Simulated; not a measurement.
Reactions of `[OH][GaH][BH]BF`.

Program: an electronic-structure code. Geometries: PBE0-D4/def2-TZVP. ΔE: electronic, gas phase. CCSD(T)/CBS adds triple-zeta CCSD(T) − MP2 to the extrapolated MP2 energy (def2 sets, frozen cores). This one scheme is used for every species. For Ga outer-core shells are correlated without core-valence functions, which leaves a few kJ/mol of doubt a bond. Scalar relativity is left out up to krypton. One conformer a species, not always the lowest. Close contacts that the SMILES don't draw, and that count in the energies: F···Al 2.04 Å in `[OH][AlH][S]BF`.

Q: Order these by ΔE at CCSD(T)/CBS, lowest first. (An estimate is asked.)
A. `[OH][GaH][BH]BF` + H–F → `FBBF` + `[OH][GaH2]`
B. `[OH][GaH][BH]BF` + `NC[SiH2][SiH3]` → `NC[SiH2]BF` + `[OH][GaH][BH][SiH3]`
C. `[OH][GaH][BH]BF` + `[SiH3]BCl` → `[OH][GaH][BH][SiH3]` + `FBBCl`
D. `[OH][GaH][BH]BF` + SiH₄ → `FBB[SiH3]` + `[OH][GaH2]`
E. `[OH][GaH][BH]BF` + `[OH][AlH][SH]` → `[OH][AlH][S]BF` + `[BH2][GaH][OH]`
F. `[OH][GaH][BH]BF` + HCl → `FBBCl` + `[OH][GaH2]`

A: A (-120.6 kJ/mol), E (-98.9 kJ/mol), F (-88.2 kJ/mol), C (+6.9 kJ/mol), D (+15.1 kJ/mol), B (+29.7 kJ/mol).

Largest T1 diagnostic: 0.015, for `[OH][GaH][BH]BF`.

Wall-clock times of runs on species here (2 to 13 atoms): PBE0-D4/def2-TZVP relaxation (15 runs), 0.65 s to 1.8 min each; PBE0-D4/def2-TZVP vibrational analysis (14 runs), 1.2 s to 2.9 min each. They ran on 2 to 4 threads of various AMD EPYC and Arm Neoverse processors (where recorded). Some hosts were shared, and the program was a development build.
